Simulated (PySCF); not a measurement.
Inner-shell spinors of the heavy atoms in SMILES Ic1ccccn1, C5H4IN

Geometry (Å), atoms numbered from 1 in this order:
```xyz
11

I     2.8667   -1.4121   -0.3883
C     0.9063   -0.6159   -0.2464
C     0.7407    0.7710   -0.3162
C    -0.5586    1.2593   -0.2235
C    -1.6146    0.3619   -0.0664
C    -1.3187   -0.9972   -0.0087
N    -0.0762   -1.4722   -0.0982
H     1.5963    1.4359   -0.4389
H    -0.7428    2.3354   -0.2736
H    -2.6473    0.7076    0.0102
H    -2.1148   -1.7395    0.1148
```

Method: core levels at PBE0/pcJ-1 (dyall-v2z on I), gas phase, finite nuclei, structure from PBE0-D3(BJ)/def2-SVP; PySCF integrals, density fitting.

Spinor energies are not binding energies: they lack relaxation and carry the functional's self-interaction error, while the splittings of deep shells compare well with spectra.

Task: List the spinor energies −ε of I1 between 25 eV and 9 keV with their spin–orbit splittings (spin–orbit X2C-1e with SNSO screening).

Result: 
| shell | −ε (eV) | splitting (eV) |
| --- | --- | --- |
| 2s | 5126.0 |  |
| 2p1/2 | 4805.9 | 298.19 |
| 2p3/2 | 4507.7 |  |
| 3s | 1045.0 |  |
| 3p1/2 | 912.5 | 56.70 |
| 3p3/2 | 855.8 |  |
| 3d3/2 | 623.1 | 11.76 |
| 3d5/2 | 611.3 |  |
| 4s | 187.49 |  |
| 4p1/2 | 140.68 | 11.09 |
| 4p3/2 | 129.59 |  |
| 4d3/2 | 53.90 | 1.76 |
| 4d5/2 | 52.13 |  |

Task: What binding energies does ΔSCF with one localised hole give?

Result: 
| atom | line | binding energy (eV) | −ε less binding energy (eV) | partner line (eV) |
| --- | --- | --- | --- | --- |
| I1 | 3d5/2 | 623.58 | -12.24 | 3d3/2 635.34 |
| I1 | 4d5/2 | 56.03 | -3.90 | 4d3/2 57.80 |

−ε falls short of the binding energy where the functional's self-interaction lifts the orbital by more than relaxation lowers the ion. The partner line adds the orbital splitting. Absolute values are off by a few eV, shifts between compounds are better.

A run of the PySCF calculation behind this (11 atoms in its input) took 6.4 min of wall time on one thread of Arm Neoverse V2, with a peak memory of 1.7 GiB. The host was shared, so the time is rough.
